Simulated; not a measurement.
Og, 118 electrons, occupied as [Rn] 5f14 6d10 7s2 7p6 (a chosen configuration; the ground configuration is not known). Method: scalar-relativistic Kohn-Sham, AM05, spin-polarised, spherical densities, finite nucleus; Fermi nuclear charge, rms radius 6.14 fm (estimated from 0.836 A^(1/3) + 0.57 fm); computed with a radial shooting solver on a logarithmic mesh with Libxc functionals.

Local quantities along the radius. ELF = 1/(1 + alpha^2) is the electron localisation function; alpha = (tau - tau_W)/tau_unif compares the Pauli kinetic energy density with that of the uniform gas (summed over spins); -r V(r) is the screened charge that the Kohn-Sham potential of spin up presents (atomic units); 4 pi r^2 rho is in e/bohr; r v_xc is r times the local exchange-correlation potential of spin up (hartree bohr). tau is taken from the large components.

r (bohr),ELF,alpha,-r V(r),4 pi r^2 rho,r v_xc
0.001286,0.999,0.02276,116.7,116.2,-0.2288
0.001757,0.999,0.03386,116.2,143.6,-0.2710
0.002419,0.997,0.05490,115.5,170.1,-0.3185
0.003305,0.991,0.09664,114.7,189.0,-0.3657
0.004516,0.965,0.1899,113.6,194.9,-0.4092
0.006219,0.849,0.4217,112.1,184.4,-0.4439
0.008496,0.546,0.9117,110.2,165.3,-0.4667
0.0117,0.334,1.411,107.7,157.8,-0.5052
0.01598,0.450,1.105,104.7,183.6,-0.6062
0.02184,0.701,0.6531,100.8,232.3,-0.7332
0.03007,0.742,0.5889,95.98,251.1,-0.8406
0.04108,0.486,1.029,90.23,215.0,-0.8769
0.05657,0.377,1.286,83.23,204.2,-0.9637
0.07729,0.658,0.7215,75.32,249.1,-1.148
0.1056,0.584,0.8444,66.47,222.4,-1.231
0.1454,0.359,1.335,56.70,175.8,-1.265
0.1986,0.675,0.6946,46.89,200.1,-1.474
0.2736,0.501,0.9983,37.22,129.7,-1.425
0.3737,0.384,1.268,28.48,85.07,-1.383
0.5106,0.643,0.7450,20.54,83.30,-1.538
0.7031,0.449,1.107,13.85,48.20,-1.433
0.9606,0.526,0.9491,8.995,28.90,-1.365
1.323,0.512,0.9763,5.463,15.83,-1.265
1.807,0.456,1.093,3.191,7.799,-1.127
2.469,0.606,0.8060,1.843,3.982,-1.040
3.4,0.621,0.7813,1.062,1.528,-0.8576
4.645,0.315,1.475,0.5997,0.3345,-0.5689
6.397,0.032,5.509,0.3427,0.03154,-0.3407
8.739,0.001,40.19,0.1933,0.001161,-0.1932

On this mesh the ELF has minima near r = 0.012, 0.048, 0.15, 0.32, 0.70, 1.8 bohr, which separate the shells, and maxima near 0.026 (0.76), 0.091 (0.69), 0.23 (0.68), 0.51 (0.64), 1.1 (0.56), 2.9 (0.65).

Timing: the run behind this took 0.55 s (wall time) on one thread (processor not recorded).
